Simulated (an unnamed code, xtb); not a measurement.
**Two isomers of C4H11BSi**

We compare I, `B[C@@H]1CC[C@@H]1[SiH3]`, a singlet, with II, `BC1([SiH3])CCC1`, a singlet. Both are isolated molecules in the gas phase, relaxed with PBE-D3(BJ)/def2-SVP; the shapes shown needn't be the lowest conformers.

I (Å):

```tsv
atom	x (Å)	y (Å)	z (Å)
C	0.7229	-0.5912	-1.1928
C	-0.6146	-0.6070	-0.3864
C	0.1833	-0.3387	0.9150
C	1.4585	-0.0170	0.0730
B	0.8376	-0.0394	-2.6384
Si	1.8931	1.8263	-0.0375
H	1.8421	0.5369	-3.0221
H	-0.0600	-0.2466	-3.4380
H	1.0600	-1.6500	-1.3730
H	-1.2800	0.2353	-0.6630
H	-1.2109	-1.5397	-0.4254
H	-0.2051	0.4634	1.5766
H	0.3134	-1.2518	1.5309
H	2.3674	-0.5745	0.3824
H	3.1198	2.0704	-0.8740
H	2.1284	2.3938	1.3389
H	0.7352	2.5653	-0.6649
```

II (Å):

```
atom    x (Å)    y (Å)    z (Å)
   C   0.5991   0.3166  -0.7778
   C   0.1435   0.2017   0.7149
   C   1.4186   0.9981   1.1014
   C   2.0269   0.7483  -0.3047
   B  -0.1953   1.1057  -1.8225
  Si   0.6003  -1.3924  -1.6864
   H   0.3792   1.6450  -2.7545
   H  -1.4150   1.1227  -1.7848
   H   1.3019  -1.3386  -3.0152
   H  -0.7854  -1.9462  -1.8702
   H   1.3694  -2.3106  -0.7727
   H  -0.8356   0.6579   0.9607
   H   0.1561  -0.8326   1.1189
   H   1.9971   0.6188   1.9668
   H   1.1968   2.0714   1.2670
   H   2.4704   1.6174  -0.8291
   H   2.7746  -0.0726  -0.2987
```

Which of the two would you expect CCSD(T)/def2-SVP + ΔMP2/def2-TZVPP electronic energies to favour?

Structure II; the calculation gives E(II) − E(I) = −5.4 kcal/mol.

The same difference at several levels:

```json
{"level": "GFN2-xTB", "geometry": "GFN2-xTB", "E(II) − E(I) (kcal/mol)": "−3.4", "departure from the last row (kcal/mol)": "+2.0", "job, with rough time for the two": "optimisation"}
{"level": "HF/STO-3G", "geometry": "GFN2-xTB", "E(II) − E(I) (kcal/mol)": "−3.0", "departure from the last row (kcal/mol)": "+2.4", "job, with rough time for the two": "single point, 0.6 s"}
{"level": "r2SCAN-D4/def2-SVP", "geometry": "GFN2-xTB", "E(II) − E(I) (kcal/mol)": "−5.6", "departure from the last row (kcal/mol)": "−0.2", "job, with rough time for the two": "single point, 4.8 s"}
{"level": "PBE-D3(BJ)/def2-SVP", "geometry": "PBE-D3(BJ)/def2-SVP", "E(II) − E(I) (kcal/mol)": "−5.5", "departure from the last row (kcal/mol)": "−0.1", "job, with rough time for the two": "optimisation, 60 s"}
{"level": "HF/def2-SVP", "geometry": "PBE-D3(BJ)/def2-SVP", "E(II) − E(I) (kcal/mol)": "−1.9", "departure from the last row (kcal/mol)": "+3.5", "job, with rough time for the two": "part of the CCSD(T) run"}
{"level": "MP2/def2-SVP", "geometry": "PBE-D3(BJ)/def2-SVP", "E(II) − E(I) (kcal/mol)": "−5.7", "departure from the last row (kcal/mol)": "−0.2", "job, with rough time for the two": "part of the CCSD(T) run"}
{"level": "CCSD(T)/def2-SVP", "geometry": "PBE-D3(BJ)/def2-SVP", "E(II) − E(I) (kcal/mol)": "−5.2", "departure from the last row (kcal/mol)": "+0.2", "job, with rough time for the two": "single point"}
{"level": "CCSD(T)/def2-SVP + ΔMP2/def2-TZVPP", "geometry": "PBE-D3(BJ)/def2-SVP", "E(II) − E(I) (kcal/mol)": "−5.4", "departure from the last row (kcal/mol)": "", "job, with rough time for the two": "single point, 97 s"}
```

As drawn, both hold the same kinds of bond in the same numbers.

None of the levels shown reverses the order. The largest departure from CCSD(T)/def2-SVP + ΔMP2/def2-TZVPP is that of HF/def2-SVP, 3.5 kcal/mol. The last row adds to CCSD(T) the change of the MP2 difference between the two basis sets, here −0.2 kcal/mol.

With thermal terms from frequencies at re-optimised GFN2-xTB minima (ideal gas, soft modes damped towards free rotors, one conformer each, 298.15 K, 1 atm): the zero-point term adds +0.5 kcal/mol; ΔH is −4.9 and ΔG −4.6 kcal/mol.

The correlated steps freeze 10 core orbitals. Mirror images aren't counted in ΔG. Codes used: unnamed code, xtb 6.7.1; the last row on 2 threads of Intel(R) Xeon(R) Platinum 8488C (Sapphire Rapids) on a shared host.
